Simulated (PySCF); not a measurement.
Mean harmonic wavenumber (cm⁻¹) of eight silicon and germanium compounds: PBE-D3(BJ) beside PBE0-D3(BJ), computed with PySCF for isolated molecules in the bases named; differences from unrounded values. The eight are the first of their class met in an unordered collection, after screening for sound electronic states; none was chosen by its value. Each level has its own optimised geometry.

| molecule | basis | PBE0-D3(BJ) | PBE-D3(BJ) | difference |
|---|---|---|---|---|
| CH11NSi3, SMILES N([SiH2][SiH3])[SiH2]C | def2-SVP | 1171 | 1134 | -37 |
| [(E)-2-silylethenyl]silane (C₂H₈Si₂), SMILES [SiH3]/C=C/[SiH3] | def2-SVP | 1201 | 1161 | -40 |
| C3H12N2Si, SMILES CC(C)[SiH](N)N | def2-SVP | 1417 | 1373 | -44 |
| Se(SH)(OSiH3) (H₄OSSeSi), SMILES [SiH3]O[Se]S | def2-SVP | 961 | 922 | -39 |
| CH₇ClOSi₃, SMILES Cl[Si@@H]1OC[SiH2][SiH2]1 | def2-SVP | 1036 | 999 | -37 |
| FH7OSi3, SMILES O[SiH2][Si@H](F)[SiH3] | def2-SVP | 997 | 961 | -35 |
| F2H5NSi2, SMILES F[SiH](F)[SiH2]N | def2-SVP | 1065 | 1030 | -35 |
| CH10OSi4, SMILES [SiH3][Si@@H]1[SiH2]CO[SiH2]1 | def2-SVP | 1058 | 1021 | -37 |

PBE-D3(BJ) lies below PBE0-D3(BJ) in 8 and above it in 0 of the eight; the mean signed difference is -38 and the largest -44 cm⁻¹.
